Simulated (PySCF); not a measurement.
Order these species by their calculated properties.

Species are written as SMILES; each is one conformer at its optimised geometry, gas phase, non-relativistic unless stated. Electronic properties by PySCF.

Dipoles, sizes and rotational constants follow the conformer. The torsions of the flexible species, by atom-mapped SMILES:
- `[PH2:1][PH:2][PH2:3]`: H–P1–P2–P3 88°, H–P1–P2–P3 180°, H–P3–P2–P1 -88°, H–P3–P2–P1 180°
- `[CH3:1][CH2:2][Ga@@H-:3]([CH3:4])[AsH3+:5]`: C1–C2–Ga3–C4 -161°
- `[N:1]#[C:2][S:3][c:4]1[cH:5][cH:6][cH:7][o:8]1`: C2–S3–C4–C5 102°
- `[NH2:1][GeH2:2][Cl:3]`: H–N1–Ge2–Cl3 64°, H–N1–Ge2–Cl3 -63°
- `[CH3:1][CH2:2][C:3]([C:4](=[O:5])[Cl:6])=[C:7]([SiH3:8])[SiH3:9]`: C1–C2–C3–C4 -81°, C2–C3–C4–O5 177°
- `[O:1]=[C:2]([OH:3])/[CH:4]=[CH:5]\[Cl:6]`: O1–C2–C4–C5 175°, H–O3–C2–O1 0°

Question: Rank by HOMO energy, lowest first (CAM-B3LYP/def2-SVPD at PBE0-D3(BJ)/def2-SVP geometries).
A. `[NH2][GeH2][Cl]` (ClGeH4N)
B. `[PH3]->[Cu][Br]` (BrCuH3P)
C. `N#CSc1ccco1` (C5H3NOS)
D. `[Cu][Br]` (CuBr)
E. `PPP` (P3H5)
F. `C[CH2][Ga@@H-]([CH3])[AsH3+]` (C3H12AsGa)

Answer: A (-9.44 eV), C (-8.80 eV), D (-8.44 eV), F (-8.20 eV), B (-8.09 eV), E (-7.78 eV).

Question: Rank by lowest singlet excitation, highest first (TDDFT CAM-B3LYP/def2-SVPD at PBE0-D3(BJ)/def2-SVP geometries).
A. `C[CH2][Ga@@H-]([CH3])[AsH3+]` (C3H12AsGa)
B. `[NH2][GeH2][Cl]` (ClGeH4N)
C. `PPP` (P3H5)
D. `[PH3]->[Cu][Br]` (BrCuH3P)
E. `CCC(C(=O)Cl)=C([SiH3])[SiH3]` (C5H11ClOSi2)
F. `N#CSc1ccco1` (C5H3NOS)
G. `[Cu][Br]` (CuBr)

Answer: B (6.78 eV), A (6.01 eV), F (5.51 eV), C (5.24 eV), D (5.09 eV), E (4.32 eV), G (2.63 eV).

Q: By how much do the two ends of that ranking differ?

A: By 4.15 eV, between `[NH2][GeH2][Cl]` and `[Cu][Br]`.

Question: Rank by static isotropic polarisability, highest first (CAM-B3LYP/def2-SVPD at PBE0-D3(BJ)/def2-SVP geometries).
A. `N#CSc1ccco1`
B. `CCC(C(=O)Cl)=C([SiH3])[SiH3]`
C. `[AsH3+][Ga@@H-]([CH2]C)[CH3]`
D. `[GeH2]([NH2])[Cl]`
E. `[Cu][Br]`

Answer: B (134.7 au), C (104.4 au), A (82.5 au), D (53.9 au), E (44.5 au).

Q: Give the two extremes of that set as polarisability volumes in Å³.

A: `[Cu][Br]`: 6.59 Å³; `CCC(C(=O)Cl)=C([SiH3])[SiH3]`: 19.96 Å³.

Question: Rank by electronic spatial extent ⟨r²⟩ about the centre of nuclear charge, lowest first (CAM-B3LYP/def2-SVPD at PBE0-D3(BJ)/def2-SVP geometries).
A. `CCC(C(=O)Cl)=C([SiH3])[SiH3]` (C5H11ClOSi2)
B. `PPP` (P3H5)
C. `[Cu][Br]` (CuBr)
D. `N#CSc1ccco1` (C5H3NOS)
E. `[NH2][GeH2][Cl]` (ClGeH4N)
F. `C(/Cl)=C/C(O)=O` (C3H3ClO2)

Answer: C (341 bohr²), E (448 bohr²), B (575 bohr²), F (760 bohr²), D (1112 bohr²), A (2265 bohr²).

Question: Rank by vertical ionisation energy, highest first (ΔSCF CAM-B3LYP/def2-SVPD at PBE0-D3(BJ)/def2-SVP geometries).
A. `[NH2][GeH2][Cl]`
B. `N#CSc1ccco1`
C. `[PH3]->[Cu][Br]`
D. `C[CH2][Ga@@H-]([CH3])[AsH3+]`

Answer: A (10.40 eV), B (9.51 eV), C (9.09 eV), D (8.83 eV).

Q: By how much do the two ends of that ranking differ?

A: By 1.57 eV, between `[NH2][GeH2][Cl]` and `C[CH2][Ga@@H-]([CH3])[AsH3+]`.

Question: Rank by HOMO–LUMO gap, highest first (CAM-B3LYP/def2-SVPD at PBE0-D3(BJ)/def2-SVP geometries).
A. `[NH2][GeH2][Cl]`
B. `O=C(O)/C=C\Cl`
C. `[Cu][Br]`
D. `N#CSc1ccco1`
E. `CCC(C(=O)Cl)=C([SiH3])[SiH3]`
F. `[PH3]->[Cu][Br]`

Answer: A (10.17 eV), D (8.77 eV), B (8.62 eV), F (8.02 eV), E (7.85 eV), C (6.31 eV).

Q: By how much do the two ends of that ranking differ?

A: By 3.86 eV, between `[NH2][GeH2][Cl]` and `[Cu][Br]`.

Timing: 8 timed runs behind this (TDDFT CAM-B3LYP/def2-SVPD; inputs of 2 to 20 atoms) took 3.8 s to 21 min of wall time each (median 60 s), on one thread of various AMD EPYC and Arm Neoverse processors (where recorded). Some hosts were shared, so the times are rough.
